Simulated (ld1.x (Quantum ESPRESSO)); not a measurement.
**How hard is this Am PAW potential?**

Am (Z = 95), PAW, made with ld1.x (Quantum ESPRESSO) 7.5 (LDA (PZ), scalar-relativistic). Core [Xe] 4f14 5d10, reference 5f7 6s2 6p6 6d0 7s2 7p0. Waves: 6s (bound): rcut 1.75, rcutus 1.95 bohr; 7s (bound): rcut 1.75, rcutus 1.95 bohr; 6p (bound): rcut 2.50, rcutus 3.10 bohr; 7p (bound, empty): rcut 2.50, rcutus 3.10 bohr; 6d (bound, empty): rcut 2.60, rcutus 3.60 bohr; 6d channel at 2.5 Ry: rcut 2.60, rcutus 3.60 bohr; 5f (bound): rcut 1.40, rcutus 1.55 bohr; 5f channel at 0.75 Ry: rcut 1.40, rcutus 1.55 bohr. Local part: all-electron potential smoothed inside 3.00 bohr (lloc = -2). Core correction: Bessel-smoothed model core inside 1.30 bohr. Augmentation charge: PSQ, inside the norm-conserving radii.

The pseudo-atom Hamiltonian at the reference potential is diagonalised in spherical Bessel functions j_l(qr) that vanish at 20 bohr, with q² up to the cutoff. All-electron valence levels (Ry): 6s -3.7535, 7s -0.2994, 6p -1.6924, 7p -0.0736, 6d -0.0995, 5f -0.1973.

Task: How do the lowest levels (Ry) of each channel move with the cutoff, and are there ghosts?

Result:

```json
{"cutoff (Ry)": "8", "s #1": "-3.6973", "s #2": "-0.2901", "p #1": "-1.6913", "p #2": "-0.0576", "p #3": "0.0625", "d #1": "-0.0994", "d #2": "0.0582", "f #1": "0.0986", "f #2": "0.2066", "Σ f·Δε (mRy)": "2208.9"}
{"cutoff (Ry)": "12", "s #1": "-3.7494", "s #2": "-0.2978", "p #1": "-1.6922", "p #2": "-0.0704", "p #3": "0.0571", "d #1": "-0.0995", "d #2": "0.0581", "f #1": "0.0986", "f #2": "0.2062", "Σ f·Δε (mRy)": "2084.1"}
{"cutoff (Ry)": "18", "s #1": "-3.7532", "s #2": "-0.2991", "p #1": "-1.6924", "p #2": "-0.0732", "p #3": "0.0559", "d #1": "-0.0995", "d #2": "0.0581", "f #1": "0.0985", "f #2": "0.2054", "Σ f·Δε (mRy)": "2072.0"}
{"cutoff (Ry)": "25", "s #1": "-3.7533", "s #2": "-0.2993", "p #1": "-1.6924", "p #2": "-0.0734", "p #3": "0.0559", "d #1": "-0.0995", "d #2": "0.0581", "f #1": "0.0983", "f #2": "0.2005", "Σ f·Δε (mRy)": "2069.4"}
{"cutoff (Ry)": "35", "s #1": "-3.7535", "s #2": "-0.2994", "p #1": "-1.6924", "p #2": "-0.0735", "p #3": "0.0558", "d #1": "-0.0995", "d #2": "0.0581", "f #1": "-0.0559", "f #2": "0.0993", "Σ f·Δε (mRy)": "989.7"}
{"cutoff (Ry)": "45", "s #1": "-3.7535", "s #2": "-0.2994", "p #1": "-1.6924", "p #2": "-0.0735", "p #3": "0.0558", "d #1": "-0.0995", "d #2": "0.0581", "f #1": "-0.1790", "f #2": "0.0990", "Σ f·Δε (mRy)": "128.0"}
{"cutoff (Ry)": "55", "s #1": "-3.7535", "s #2": "-0.2994", "p #1": "-1.6924", "p #2": "-0.0735", "p #3": "0.0558", "d #1": "-0.0995", "d #2": "0.0581", "f #1": "-0.1951", "f #2": "0.0990", "Σ f·Δε (mRy)": "15.5"}
{"cutoff (Ry)": "70", "s #1": "-3.7535", "s #2": "-0.2994", "p #1": "-1.6924", "p #2": "-0.0735", "p #3": "0.0558", "d #1": "-0.0995", "d #2": "0.0581", "f #1": "-0.1960", "f #2": "0.0990", "Σ f·Δε (mRy)": "9.0"}
{"cutoff (Ry)": "90", "s #1": "-3.7535", "s #2": "-0.2994", "p #1": "-1.6924", "p #2": "-0.0735", "p #3": "0.0558", "d #1": "-0.0995", "d #2": "0.0581", "f #1": "-0.1971", "f #2": "0.0990", "Σ f·Δε (mRy)": "1.5"}
{"cutoff (Ry)": "110", "s #1": "-3.7535", "s #2": "-0.2994", "p #1": "-1.6924", "p #2": "-0.0735", "p #3": "0.0558", "d #1": "-0.0995", "d #2": "0.0581", "f #1": "-0.1972", "f #2": "0.0990", "Σ f·Δε (mRy)": "1.0"}
{"cutoff (Ry)": "140", "s #1": "-3.7535", "s #2": "-0.2994", "p #1": "-1.6924", "p #2": "-0.0735", "p #3": "0.0558", "d #1": "-0.0995", "d #2": "0.0581", "f #1": "-0.1973", "f #2": "0.0990", "Σ f·Δε (mRy)": "0.3"}
{"cutoff (Ry)": "400", "s #1": "-3.7535", "s #2": "-0.2994", "p #1": "-1.6924", "p #2": "-0.0735", "p #3": "0.0558", "d #1": "-0.0995", "d #2": "0.0581", "f #1": "-0.1973", "f #2": "0.0990", "Σ f·Δε (mRy)": "0.0"}
```

Result: no extra level below or beside the all-electron valence levels (s, p, d, f tested); 10 mRy is reached at 70 Ry and 1 mRy at 110 Ry.

Test run stopped at test 3 of 9 (negative rho).

The calculation behind this took 2.3 s (wall time) on one thread (processor not recorded).
